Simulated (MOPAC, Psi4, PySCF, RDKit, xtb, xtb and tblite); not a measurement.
Two geometries of SMILES CCOCC, singlet, relaxed at GFN2-xTB with one dihedral held; other torsions can differ between them too.

Structure A

```
15

C      0.4089     0.8823     1.3995
C     -0.7717     0.1565     0.7557
O     -0.3642    -0.7294    -0.2676
C     -0.0785    -2.0485     0.1449
C     -1.3299    -2.9076     0.3232
H      1.0715     0.1765     1.8960
H      0.9758     1.4095     0.6371
H      0.0476     1.5972     2.1339
H     -1.4256     0.8862     0.2679
H     -1.3537    -0.3693     1.5219
H      0.5402    -2.4661    -0.6545
H      0.5103    -2.0472     1.0725
H     -1.9544    -2.5288     1.1292
H     -1.9118    -2.9051    -0.5947
H     -1.0419    -3.9285     0.5593
```

Structure B

```
15

C      1.6101    -0.8387     1.8276
C      1.0746    -1.4785     0.5510
O      0.3515    -0.6446    -0.3401
C      0.6720     0.7267    -0.3976
C      1.9983     1.0187    -1.1013
H      0.8083    -0.3687     2.3937
H      2.3772    -0.0986     1.6170
H      2.0493    -1.6206     2.4421
H      1.9223    -1.9269     0.0071
H      0.3740    -2.2801     0.8024
H      0.6653     1.1805     0.6008
H     -0.1477     1.1629    -0.9758
H      1.9970     0.5673    -2.0903
H      2.8383     0.6158    -0.5406
H      2.1303     2.0927    -1.2030
```

### Question
Which is lower in energy at the level PBE0-D3(BJ)/def2-TZVP // GFN2-xTB (Psi4 1.11), and by how much?

### Answer
A is lower, by 9.04 kJ/mol (dihedral C1–C2–O3–C4: 90° in A, 30° in B).

E(B) − E(A) in kJ/mol at the other levels, on the same two geometries: GFN2-xTB (xtb and tblite) 7.57; MMFF94 // GFN2-xTB (RDKit) 14.14; PBE0/def2-TZVP // GFN2-xTB (Psi4) 10.19; PBE/def2-TZVP // GFN2-xTB (Psi4) 10.23; PBE-D3(BJ)/def2-TZVP // GFN2-xTB (Psi4) 8.91; UFF // GFN2-xTB (RDKit) 33.12; PM6, restricted, heats of formation // GFN2-xTB (MOPAC) 4.55; PM7, restricted, heats of formation // GFN2-xTB (MOPAC) 6.45; GFN1-xTB // GFN2-xTB (xtb) 6.61; restricted B3LYP/6-31G*, spherical d // GFN2-xTB (PySCF) 11.54; restricted B3LYP/6-311+G**, spherical d, density fitting // GFN2-xTB (PySCF) 11.39; restricted Hartree-Fock/6-31G*, spherical d // GFN2-xTB (PySCF) 13.27; restricted BP86/6-31G*, spherical d // GFN2-xTB (PySCF) 10.96.
